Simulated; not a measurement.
Values are calculated unless marked as measured or tabulated.
The nitrogen ion N2+, configuration 1s1.5 2s2 2p1 3d0.5 (fractional occupations, a model configuration). Level of theory: non-relativistic Kohn-Sham, revTPSS, spin-polarised, spherical densities, point nucleus; open shells are filled with parallel spins first; meta-GGA in the generalised Kohn-Sham scheme (a radial shooting solver on a logarithmic mesh with Libxc functionals).

Normalised radial functions P(r) = r R(r), r in bohr:

r          2s up  2s down
0.01292   0.1157   0.1127
0.01837   0.1583   0.1542
0.02612   0.2128   0.2073
0.03714   0.2791   0.2720
0.05281   0.3529   0.3441
0.0757    0.4234   0.4134
0.1076    0.4626   0.4527
0.153     0.4326   0.4256
0.2176    0.2850   0.2850
0.3094   -0.0118  -0.0005
0.4435   -0.4368  -0.4129
0.6306   -0.8378  -0.8109
0.8967   -1.0086  -0.9937
1.275    -0.8341  -0.8447
1.813    -0.4493  -0.4686
2.599    -0.1365  -0.1505
3.695    -0.0214  -0.0246
5.254    -0.0012  -0.0015
7.471    0.0000  0.0000
10.62    0.0000  0.0000

2s up: eigenvalue -59.340 eV, 1 radial node at r = 0.306 bohr, <r> = 1.08 bohr, 90 % of the charge inside 1.68 bohr. 2s down: eigenvalue -55.891 eV, 1 radial node at r = 0.309 bohr, <r> = 1.11 bohr, 90 % of the charge inside 1.72 bohr.

Empty levels of this run are not shown, since the potential may be unsettled where no density lies.

Time and hardware: the calculation behind this took 0.32 s of wall time on one thread (processor not recorded).
